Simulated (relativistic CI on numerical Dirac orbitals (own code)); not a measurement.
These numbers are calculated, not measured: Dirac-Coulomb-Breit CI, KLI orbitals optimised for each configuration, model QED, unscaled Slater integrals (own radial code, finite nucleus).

The strongest absorption lines from the ground level of an ion, among the configurations computed and to levels below about 199 eV (vacuum wavelength in Å, gf): 72.606 (1.3), 74.231 (0.78), 75.942 (0.61), 76.660 (0.3), 76.997 (0.31), 78.847 (0.27), 80.102 (0.22), 81.996 (0.12).

Problem. Which ion is it?
A. Cf²⁴⁺
B. No²⁸⁺
C. No³⁰⁺
D. Rf³⁰⁺

Solution. B. No²⁸⁺ has 74 electrons and the ground level 5s2 5p6 5d6 3F_4; the strongest line goes to 5s2 5p6 5d5 5f 3G°_5. The pattern of lines fixes the number of electrons, and along that sequence the line energies rise steadily with the charge (about as its square where n changes within one kind of shell, about linearly where n is kept but much faster in heavy ions where fine structure, which grows about as Z⁴, sets the gap, and irregularly where shells cross), which fixes Z. Configurations outside the model, such as inner-shell arrays, can give stronger lines. At this charge energies of transitions that change n are usually good to better than 1 %, and those within a shell (Δn = 0) to a few per cent. Terms inside the open d or f shell come out 10 to 20 % too wide with unscaled integrals.

LS names give the leading component of a level, which can be under half, so a name can repeat, a term be missing and a line seem to break the LS rules.

The run behind this took 4.8 s on one thread (processor not recorded).
